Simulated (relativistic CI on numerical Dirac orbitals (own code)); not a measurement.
# Lr⁶⁺: q coefficients and field-shift factors

Calculated at this level of theory: Dirac-Coulomb-Breit CI, separate exchange-only KLI orbitals for each configuration, derivatives by finite differences, unscaled Slater integrals, QED left out (own radial code, finite nucleus).

Configurations in the expansion (outside the closed core [Xe] 4f14 5d10): 5f¹¹6s²6p⁶, 5f¹³6s²6p⁴, 5f¹²6s²6p⁵, 5f¹⁰6s²6p⁶7s, 5f¹³6p⁶, 5f¹³6s6p⁵, 5f¹²6s6p⁶, 5f¹²6s6p⁵7s. The list is cut by size and lacks configurations that can hold low levels.

With x = (α/α₀)² − 1 an excitation energy changes as ω = ω₀ + qx; K = 2q/ω₀ is the relative enhancement. Terms are leading LS components, so labels can repeat. The field-shift factor is F = δν/δ⟨r²⟩ for the transition from the lowest level.

Lowest level 5f¹¹6s²6p⁶ ⁴I°15/2.

| Level | ω₀ (cm⁻¹) | q (cm⁻¹) | F (GHz/fm²) |
| --- | --- | --- | --- |
| 5f¹¹6s²6p⁶ ²G°9/2 | 12474.3 | -2064 | 1.28 |
| 5f¹¹6s²6p⁶ ²H°11/2 | 14830.6 | 1309 | 2.26 |
| 5f¹¹6s²6p⁶ ²P°3/2 | 17754.8 | -1099 | 1.7 |
| 5f¹¹6s²6p⁶ ⁴I°13/2 | 18995.5 | 16550 | 8.95 |
| 5f¹¹6s²6p⁶ ⁴I°9/2 | 29363.3 | 16900 | 10.6 |
| 5f¹¹6s²6p⁶ ²D°5/2 | 29860.9 | 3394 | 5.33 |
| 5f¹¹6s²6p⁶ ⁴I°11/2 | 32843.3 | 17600 | 11.2 |
| 5f¹¹6s²6p⁶ ⁴F°7/2 | 33657.0 | 13960 | 10.2 |
| 5f¹¹6s²6p⁶ ⁴S°3/2 | 34532.7 | 16000 | 10.5 |
| 5f¹¹6s²6p⁶ ²G°7/2 | 37145.1 | 6030 | 7.38 |
| 5f¹¹6s²6p⁶ ²K°15/2 | 39096.4 | 13270 | 11.4 |
| 5f¹¹6s²6p⁶ ⁴G°9/2 | 40570.6 | 16700 | 11.9 |
| 5f¹¹6s²6p⁶ ²P°1/2 | 44705.9 | 15730 | 12.2 |

At this charge configurations can still be misplaced by up to about 7 % of their energy. Terms inside the open d or f shell come out 10 to 20 % too wide with unscaled integrals. Levels and lines within the n = 5 or 6 shells can be off by up to 10 % or somewhat more, and those that change n by about 2 %, since core polarisation is missing.

**Question.** Which transition from the lowest level has the largest |K|?

**Answer.** 5f¹¹6s²6p⁶ ⁴I°13/2 at 18995.5 cm⁻¹, K = 1.74.
